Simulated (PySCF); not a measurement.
## At⁶⁷⁺: ionisation energy

At⁶⁷⁺ [Ar] → At⁶⁸⁺ [Ne] 3s2 3p5 [3p1/2^2 3p3/2^3, M_J = 3/2], as a difference of total energies. Calculation: PySCF 2.14, in an even-tempered Gaussian basis (17 s from 23 bohr⁻², ratio 2.4; 15 p from 30 bohr⁻², ratio 2.4; 4 d from 110 bohr⁻², ratio 2.6; 4 f from 160 bohr⁻², ratio 2.6); the two-component X2C-1e Hamiltonian. Correlated levels: 1s2 frozen; the 50 highest virtual spinors dropped. "Screened" scales the spin-orbit matrix elements by Boettger's factors to mimic the two-electron term; Breit and QED terms are absent.

| method | ionisation energy (eV) |
| --- | --- |
| GHF (spin-free) | 8230.5 |
| GMP2 (spin-free) | 8231.5 |
| GHF (screened spin-orbit) | 8037.8 |
| GMP2 (screened spin-orbit) | 8038.9 |

Breit and QED terms and the two-electron picture change are absent.

The spin-free rows lack the spin-orbit shift.

For comparison: 8030 ± 40 eV (theoretical estimate listed by NIST; NIST Atomic Spectra Database, ionization energies).
